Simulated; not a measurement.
A set of 12 reactions (hydrogenolysis), with CCSD(T)/CBS values in kJ/mol:

```tsv
reaction	ΔE
`CC[SiH](O)F` + H₂ → `CC[SiH2]F` + H₂O	93.1
`[SiH3][GeH2][SiH2][GeH2][SiH2][GeH3]` + H₂ → `[GeH3][SiH2][GeH2][SiH2][GeH3]` + SiH₄	6.6
`C[SiH2]OP` + H₂ → PH₃ + `C[SiH2]O`	-30.9
`C[SiH](F)[SnH3]` + H₂ → `C[SiH2][SnH3]` + H–F	105.8
`[OH][GeH]([OH])[O][SiH3]` + H₂ → `[OH][GeH2][OH]` + `O[SiH3]`	53.1
`N[Si]Cl` + H₂ → `[SiH]Cl` + NH₃	114.8
`C[SiH]([SiH3])[NH][AlH2]` + H₂ → `[AlH2][NH][SiH2][SiH3]` + CH₄	-22.0
`[F][Al]1[CH]=[C]1[SiH3]` + H₂ → `[F][Al]1[CH]=[CH]1` + SiH₄	-7.5
`CN([SiH2]F)[SiH2]Cl` + H₂ → `CN([SiH3])[SiH2]Cl` + H–F	130.5
`BC([SiH3])Cl` + H₂ → `BCCl` + SiH₄	-11.6
`O[Si@@H](Cl)O[Si@H](F)Cl` + H₂ → `O[SiH](Cl)O[SiH2]Cl` + H–F	132.1
`C[SiH](C)C#N` + H₂ → `C[SiH2]C` + `C#N`	34.5
```

Calculated with an electronic-structure code (gas phase, PBE0-D4/def2-TZVP geometries, no zero-point term in ΔE). CCSD(T)/CBS adds triple-zeta CCSD(T) − MP2 to the extrapolated MP2 energy (def2 sets, frozen cores). Small cases extrapolate CCSD(T) itself. DFT in def2-TZVPP. B3LYP here is the variant with VWN-RPA as its local correlation; programs differ in this. Elements past krypton have def2 core potentials. For Ge, Sn outer-core shells are correlated without core-valence functions, which leaves a few kJ/mol of doubt a bond. Scalar relativity is left out up to krypton. One conformer a species, not always the lowest.

Task: Give the mean, mean absolute and largest difference (level minus CCSD(T)/CBS, kJ/mol) for: PBE-D4, r2SCAN-D4, B3LYP-D4, ωB97X-V, ωB97M-V, B2PLYP, HF/def2-TZVPP, SCS-MP2/def2-TZVPP, CCSD/def2-TZVPP, CCSD(T)/def2-TZVPP, HF/def2-QZVPP, MP2/def2-QZVPP, HF/CBS(def2), MP2/CBS(def2). (An estimate is asked.)

Result: The calculation gave: 
| level | mean | mean absolute | largest |
| --- | --- | --- | --- |
| PBE-D4 | -0.6 | 4.2 | -9.1 |
| r2SCAN-D4 | 4.2 | 4.3 | 9.8 |
| B3LYP-D4 | 0.6 | 2.5 | 5.6 |
| ωB97X-V | -1.6 | 2.9 | -6.8 |
| ωB97M-V | 0.4 | 2.6 | -5.4 |
| B2PLYP | -3.1 | 5.1 | -12.8 |
| HF/def2-TZVPP | -15.3 | 15.7 | -40.8 |
| SCS-MP2/def2-TZVPP | -0.7 | 2.9 | -9.7 |
| CCSD/def2-TZVPP | -6.0 | 6.0 | -10.8 |
| CCSD(T)/def2-TZVPP | -2.4 | 2.8 | -5.3 |
| HF/def2-QZVPP | -14.5 | 15.9 | -41.9 |
| MP2/def2-QZVPP | 5.1 | 5.1 | 8.4 |
| HF/CBS(def2) | -14.4 | 16.0 | -42.0 |
| MP2/CBS(def2) | 5.8 | 5.8 | 9.8 |

The largest T1 diagnostic in the set is 0.014, for `C#N` (customary mark 0.02).

CCSD(T)/CBS is a level of theory with its own doubt, and the functionals carry their triple-zeta basis error, so these figures describe this set and don't rank the functionals.

Wall times of runs on species here (2 to 20 atoms): PBE-D4/def2-TZVPP single point (33 runs), 0.1 to 6 s each on 2 to 6 threads, plus one NVIDIA H100 GPU for 6 of the runs; B97M-V/def2-TZVPP single point (25 runs), 0.15 to 19 s each on 2 to 6 threads, plus one NVIDIA H100 GPU for 2 of the runs; CCSD(T)/def2-QZVPP single point (12 runs), 0.15 s to 6.5 min each on 2 threads, plus one NVIDIA H100 GPU for 2 of the runs; PBE0-D4/def2-TZVP vibrational analysis (23 runs), 0.15 s to 4.4 min each on 2 to 4 threads, plus one NVIDIA H100 GPU for one of the runs. They ran on various AMD EPYC, Arm Neoverse and Intel Xeon processors (where recorded). Some hosts and some GPUs were shared, so the times are rough. The program was a development build.
